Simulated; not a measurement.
CH₃AsCuN⁺, that is Cu(AsH3)(CN) with one electron fewer. Total charge 1; doublet. Geometry B3LYP-D4/def2-SVP, that of the neutral singlet; atoms count from 1.

```tsv
atom	x (Å)	y (Å)	z (Å)
Cu1	0.149	-0.499	-0.793
As2	-0.221	0.762	1.127
H3	-1.230	1.889	1.119
H4	0.925	1.521	1.759
H5	-0.711	0.063	2.377
C6	0.450	-1.542	-2.320
N7	0.640	-2.194	-3.268
```

Problem. Estimate the Mulliken populations from the PBE0/def2-TZVP orbitals of the program.

Solution. 
```csv
atom,charge (e),spin (α − β),d electrons
Cu1,0.25,0.79,9.47
As2,0.22,-0.03,–
H3,0.19,0.00,–
H4,0.19,0.00,–
H5,0.19,0.00,–
C6,-0.11,0.10,–
N7,0.07,0.14,–
```
Mulliken values depend strongly on the basis.

Problem. Where does the spin sit?

Solution. Summed by element: Cu 0.79, As -0.03, H 0.00, C 0.10, N 0.14, of 1 unpaired in all. Largest on single atoms: Cu1 0.79, N7 0.14, C6 0.10.

Problem. And the Mayer bond orders between heavy atoms (over 0.3)?

Solution. Cu1–As2 0.78 (2.33 Å); Cu1–C6 0.75 (1.87 Å); C6–N7 2.88 (1.17 Å).
